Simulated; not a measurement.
Species: Pa+. Configuration: [Rn] 5f2 6d1 7p1 (not the ground configuration). Calculated with a radial shooting solver on a logarithmic mesh with Libxc functionals: scalar-relativistic Kohn-Sham, SCAN, spin-unpolarised, spherical densities, finite nucleus; meta-GGA in the generalised Kohn-Sham scheme; Fermi nuclear charge, rms radius 5.6995 fm.

Normalised radial functions P(r) = r R(r), r in bohr:

r              6s       5f       7p
0.003305   0.1164   0.0000   0.0043
0.005428   0.1262   0.0000   0.0091
0.008842   0.1026   0.0001   0.0182
0.0144     0.0210   0.0004   0.0327
0.02346   -0.1124   0.0021   0.0482
0.03822   -0.1891   0.0103   0.0451
0.06277   -0.0158   0.0444  -0.0059
0.1023     0.2600   0.1452  -0.0684
0.1666    -0.0086   0.3242  -0.0082
0.2714    -0.3611   0.3895   0.0990
0.4421     0.3472   0.0196  -0.0543
0.7202     0.2459  -0.6070  -0.1145
1.183     -0.8924  -0.8405   0.1898
1.927     -0.6944  -0.5859   0.1271
3.138     -0.1232  -0.2504  -0.3383
5.113     -0.0039  -0.0629  -0.5036
8.329     0.0000  -0.0066  -0.1904
13.68     0.0000  -0.0001  -0.0131

6s: eigenvalue -53.768 eV, 5 radial nodes at r = 0.0157, 0.0643, 0.165, 0.365, 0.798 bohr, <r> = 1.51 bohr, 90 % of the charge inside 2.15 bohr. 5f: eigenvalue -9.306 eV, 1 radial node at r = 0.449 bohr, <r> = 1.56 bohr, 90 % of the charge inside 2.57 bohr. 7p: eigenvalue -5.867 eV, 5 radial nodes at r = 0.0603, 0.171, 0.395, 0.887, 2.23 bohr, <r> = 5.10 bohr, 90 % of the charge inside 7.27 bohr.

The calculation behind this took 0.23 s (wall time) on one thread of Arm Neoverse N1. The host was shared, so the time is rough.
